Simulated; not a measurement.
`N=[C](N)[AlH][F]` + NH₃ → `N=C(N)N` + `[F][AlH2]`  (substitution at a C–Al bond)

Computed with an electronic-structure code on PBE0-D4/def2-TZVP structures; ΔE is electronic, products minus reactants. CCSD(T)/CBS adds triple-zeta CCSD(T) − MP2 to the extrapolated MP2 energy (def2 sets, frozen cores). This one scheme is used for every species. DFT in def2-TZVPP. One conformer a species, not always the lowest.

`N=[C](N)[AlH][F]`:

```xyz
9

N     0.393   -1.545    0.437
C    -0.161   -0.451    0.064
N    -1.495   -0.452   -0.238
Al    0.924    1.180   -0.160
F     2.522    0.939    0.165
H     1.391   -1.426    0.586
H    -2.005    0.411   -0.277
H    -2.019   -1.282   -0.001
H     0.450    2.626   -0.576
```

NH₃:

Cartesian coordinates in Å:
```
N 0.082 -0.018 0.269
H 0.261 0.901 -0.119
H 0.567 -0.687 -0.315
H -0.910 -0.196 0.164
```

`N=C(N)N`:

Cartesian coordinates in Å:
```
N -0.019 -0.750 -1.333
C -0.021 -0.079 -0.251
N -0.477 1.226 -0.244
N 0.407 -0.495 1.001
H 0.229 -1.721 -1.170
H -0.639 1.567 -1.178
H 0.064 1.862 0.321
H -0.122 -0.127 1.776
H 0.577 -1.484 1.079
```

`[F][AlH2]`:

Z-matrix (Å, degrees):
```
Al
F 1 1.650
H 1 1.576 2 117.0
H 1 1.576 2 117.0 3 -179.9
```

CCSD(T)/CBS gives +13.2 kJ/mol.

Q: Another level gave +2.1 kJ/mol. Which?
A. PBE-QIDH/def2-TZVPP
B. r2SCAN-D4/def2-TZVPP
C. BLYP-D4/def2-TZVPP
D. PBE/def2-TZVPP

A: A. PBE-QIDH 2.1, PBE 11.5, r2SCAN-D4 7.5, BLYP-D4 15.5 kJ/mol.

Largest T1 diagnostic among the species: 0.014.

Leaving LDA and LC-ωPBE aside and taking each functional with its dispersion term where it has one, the values, not all of them listed here, spread over 18.8 kJ/mol, from B97M-V to BLYP-D4. LDA lies −11.5 kJ/mol from PBE without D4. From PBE to PBE0 (25 % exact exchange), in def2-TZVPP and without D4, ΔE moves by −7.8 kJ/mol.

CCSD(T)/CBS has its own doubt, a few kJ/mol and more with outer-core shells, so smaller differences from it don't rank the levels.

Wall-clock times of runs on species here (4 to 9 atoms): BLYP-D4/def2-TZVPP single point (4 runs), 0.3 to 2.9 s each; PBE0-D4/def2-TZVPP single point (4 runs), 0.3 to 3.9 s each; r2SCAN-D4/def2-TZVPP single point (4 runs), 0.75 to 7 s each; B97M-V/def2-TZVPP single point (4 runs), 0.9 to 12 s each; CCSD(T)/def2-TZVPP single point (4 runs), 0.6 s to 2.6 min each; PBE0-D4/def2-TZVP vibrational analysis (4 runs), 3 s to 3.1 min each. They ran on 2 to 4 threads of various AMD EPYC and Arm Neoverse processors. The hosts were shared with other jobs. The program was a development build.
